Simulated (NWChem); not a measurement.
```json
[
 {"": "A", "SMILES": "O[SiH](O)P", "formula": "SiPH5O2", "geometry optimised at": "B3LYP/6-31G* (spherical d)"},
 {"": "B", "SMILES": "COB(F)[SeH]", "formula": "CH4BFOSe", "geometry optimised at": "PBE0/def2-SVP"},
 {"": "C", "SMILES": "[CH3][Mg][Cl]", "formula": "CH3ClMg", "geometry optimised at": "PBE-D3(BJ)/def2-SVP"},
 {"": "D", "SMILES": "[CH3][In]([CH3])[F]", "formula": "C2H6FIn", "geometry optimised at": "PBE-D3(BJ)/def2-SVP"}
]
```

Question: Rank by dipole moment, lowest first, as NWChem gives it at LC-wPBE (HJS exchange hole, range parameter 0.4 per bohr)/def2-SVP; def2 core potentials past Kr. Flexible species stand in one conformer each, which need not be the lowest.

Answer: B (1.64 D), C (2.14 D), A (3.25 D), D (3.59 D)
